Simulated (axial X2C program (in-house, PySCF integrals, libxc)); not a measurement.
# NCmN: the levels of the configuration f(δφ)4 f(π)0

Computed with an in-house all-electron X2C program for linear molecules (integrals from PySCF): two-component X2C with atomic mean-field Coulomb and Gaunt terms, basis N dyall-v2z, Cm dyall-v2z (cores contracted in-house). Orbitals come from Hartree–Fock averaged over the configuration Cm f(δφ)4 f(π)0; CI then distributes these electrons over the f(δφ), f(π) shells of Cm.

N–Cm–N held linear, both bonds 1.644 Å (near the minimum of the configuration average).

Active spinors (ω > 0):

```csv
shell,ω,ε (eV),character
f(δφ),3/2,-4.25,98% Cm f
f(δφ),5/2,-4.11,100% Cm f
f(δφ),5/2,-2.97,100% Cm f
f(δφ),7/2,-2.59,100% Cm f
f(π),1/2,6.17,"77% Cm f, 20% Cm p"
f(π),3/2,6.26,"67% Cm f, 30% Cm p"
```

Lowest levels of this model:

```
 Ω  energy (cm⁻¹)     g∥  configuration
 0              0   0.00    100% f(δφ)4
 1           2665   3.90    100% f(δφ)4
 2           5168   7.84    100% f(δφ)4
 0          14294   0.00    100% f(δφ)4
 5          15314   9.98    100% f(δφ)4
 4          16895   6.85    100% f(δφ)4
 6          18087  13.22    100% f(δφ)4
 0          18608   0.00    100% f(δφ)4
 5          20965   9.89    100% f(δφ)4
 0          21273   0.00    100% f(δφ)4
10          22367  20.07    100% f(δφ)4
 1          22436   3.32    100% f(δφ)4
 4          22523   7.29    100% f(δφ)4
 6          22733  12.77    100% f(δφ)4
 7          24645  15.94    100% f(δφ)4
 5          24916  10.28    100% f(δφ)4
 3          25622   4.06    100% f(δφ)4
 1          26565   3.54    100% f(δφ)4
```

g∥ is the magnitude of 2⟨Lz + ge Sz⟩ for the +Ω component.

This point took 1.9 s on 1 thread of Arm Neoverse V2, on a shared host.

Dynamic correlation is missing, so gaps between terms are too wide and other configurations may lie lower; the lowest level listed is that of this model, not necessarily the ground state. At most 6 roots were kept for each Ω > 0 (twice that for Ω = 0) within 3.5 eV of the lowest, so higher up levels can be missing between those listed; levels with Ω > 0 are doubly degenerate and listed once, Ω = 0 levels singly. States that fill the shells left empty in the average are placed too high. The molecule was held linear; bending was not examined.
